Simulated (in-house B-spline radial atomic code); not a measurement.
Ionisation energies along the 93-electron series, configuration [Rn] 5f7, as differences of self-consistent energies. Dirac energy differences include first-order Breit, QED and recoil terms. NIST's values go from ground level to ground level; the uncertainty of those that are theory runs from under 0.1 % in few-electron ions to several per cent in heavy many-electron ones. Computed with a radial B-spline atomic code at the basis-set limit: Dirac-Hartree-Fock, average of the configuration, finite nuclei.

For ions that NIST doesn't list, the configuration is carried over from the isoelectronic series.

```tsv
ion	configuration after	ionisation energy (eV)	IE/(q+1)² (eV)	Breit and QED recoil part (eV)	tabulated value (eV)	tabulated kind	computed minus tabulated (eV)
No9+	[Rn] 5f6	165.7	1.6572	0.22646	170	tabulated theory	-4.3
Lr10+	[Rn] 5f6	192.5	1.5911	0.23495	197	tabulated theory	-4.5
Rf11+	[Rn] 5f6	220.6	1.5321	0.24231	225	tabulated theory	-4.4
Db12+	[Rn] 5f6	250.0	1.4794	0.24859	254	tabulated theory	-4.0
Sg13+	[Rn] 5f6	280.7	1.432	0.25378	285	tabulated theory	-4.3
Bh14+	[Rn] 5f6	312.6	1.3891	0.25793	318	tabulated theory	-5.4
Hs15+	[Rn] 5f6	345.7	1.3503	0.26106	351	tabulated theory	-5.3
Mt16+	[Rn] 5f6	380.0	1.3148	0.26312	386	tabulated theory	-6.0
Ds17+	[Rn] 5f6	415.5	1.2824	0.26413	422	tabulated theory	-6.5
Rg18+	[Rn] 5f6	452.2	1.2527	0.2641	-	-	-
Cn19+	[Rn] 5f6	490.1	1.2252	0.26293	-	-	-
Fl21+	[Rn] 5f6	569.3	1.1763	0.25713	-	-	-
Mc22+	[Rn] 5f6	610.7	1.1544	0.25241	-	-	-
Lv23+	[Rn] 5f6	653.2	1.134	0.2464	-	-	-
Ts24+	[Rn] 5f6	696.8	1.1149	0.23906	-	-	-
Og25+	[Rn] 5f6	741.5	1.097	0.23033	-	-	-
```

Where a p, d or f electron is removed, the computed value is a mean over both j, so it misses the tabulated one by a part of the spin-orbit splitting; averaging over terms and missing correlation add to the gap, relatively most at low charge.

Timing: 32 timed runs behind this took 0.96 to 2.8 s of wall time each (median 1.6 s), on one thread (processor not recorded).
